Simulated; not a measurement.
Consider the redistribution: `Cl[Si](Cl)([SeH])[SeH]` + `O[Si]1([SeH])CN1` → `Cl[Si]([SeH])([SeH])[SeH]` + `O[Si]1(Cl)CN1`.

Isolated molecules relaxed with PBE0-D4/def2-TZVP; ΔE leaves out vibrations. CBS: MP2 limit from def2 TZ/QZ plus the TZ coupled-cluster correction, frozen cores. Functionals use def2-TZVPP. For Se outer-core shells are correlated without core-valence functions, which leaves a few kJ/mol of doubt a bond. Scalar relativity is left out up to krypton. Each species was taken in one conformer, which may not be the lowest.

**Question.** Is it downhill or uphill in electronic energy at CCSD(T)/CBS, and by how much? (An estimate is asked.)

**Answer.** The program gave: Downhill: ΔE = -5.9 kJ/mol.

**Question.** What do these levels give: PBE-D4, r2SCAN-D4, ωB97M-V, HF/def2-TZVPP, HF/def2-QZVPP, HF/CBS(def2)? (Best estimate.)

**Answer.** The calculation gave: PBE-D4 -4.9, r2SCAN-D4 -4.8, ωB97M-V -4.1, HF/def2-TZVPP -5.5, HF/def2-QZVPP -5.6, HF/CBS(def2) -5.7 kJ/mol.

Largest T1 diagnostic among the species: 0.011.

Wall-clock times of runs on species here (7 to 10 atoms): PBE-D4/def2-TZVPP single point (4 runs), 1.9 to 6 s each on 2 to 4 threads; PBE0-D4/def2-TZVP vibrational analysis, 3.9 min on 4 threads. They ran on various AMD EPYC and Arm Neoverse processors. The hosts were shared, so the times are rough. The program was a development build.
